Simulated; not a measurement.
All-electron atom: neutral rhenium in [Xe] 4f14 5d5 6s2. Calculated with a radial shooting solver on a logarithmic mesh with Libxc functionals: non-relativistic Kohn-Sham, r2SCAN, spin-polarised, spherical densities, point nucleus; open shells are filled with parallel spins first (spin-orbit coupling, left out, can overturn this in heavy ions); meta-GGA in the generalised Kohn-Sham scheme; relativity is left out, which matters for an element this heavy.

Normalised radial functions P(r) = r R(r), r in bohr:

r,4f up,4f down,5d up
0.0007831,0.0000,0.0000,0.0000
0.001078,0.0000,0.0000,0.0000
0.001473,0.0000,0.0000,0.0000
0.002029,0.0000,0.0000,0.0000
0.002794,0.0000,0.0000,0.0001
0.003817,0.0000,0.0000,0.0001
0.005257,0.0000,0.0000,0.0003
0.007239,0.0000,0.0000,0.0009
0.00997,0.0001,0.0001,0.0021
0.01362,0.0003,0.0003,0.0049
0.01876,0.0009,0.0009,0.0113
0.02583,0.0027,0.0027,0.0248
0.03529,0.0081,0.0081,0.0503
0.0486,0.0234,0.0235,0.0954
0.06692,0.0626,0.0628,0.1600
0.09216,0.1528,0.1534,0.2246
0.1259,0.3266,0.3278,0.2373
0.1734,0.6175,0.6198,0.1304
0.2388,0.9828,0.9863,-0.1065
0.3262,1.2792,1.2835,-0.3297
0.4492,1.3494,1.3536,-0.3247
0.6186,1.1256,1.1282,-0.0017
0.852,0.7433,0.7411,0.4558
1.164,0.3931,0.3853,0.7603
1.603,0.1552,0.1472,0.7855
2.207,0.0435,0.0391,0.5878
3.016,0.0083,0.0069,0.3397
4.153,0.0009,0.0008,0.1449
5.719,0.0000,0.0000,0.0418
7.876,0.0000,0.0000,0.0070
10.76,0.0000,0.0000,0.0006
14.82,0.0000,0.0000,0.0000

4f up: eigenvalue -52.636 eV, 0 radial nodes, <r> = 0.565 bohr, 90 % of the charge inside 0.924 bohr. 4f down: eigenvalue -52.066 eV, 0 radial nodes, <r> = 0.561 bohr, 90 % of the charge inside 0.914 bohr. 5d up: eigenvalue -8.535 eV, 2 radial nodes at r = 0.210, 0.619 bohr, <r> = 1.81 bohr, 90 % of the charge inside 2.84 bohr.

The calculation behind this took 0.35 s of wall time on one thread of Arm Neoverse N1. The host was shared, so the time is rough.
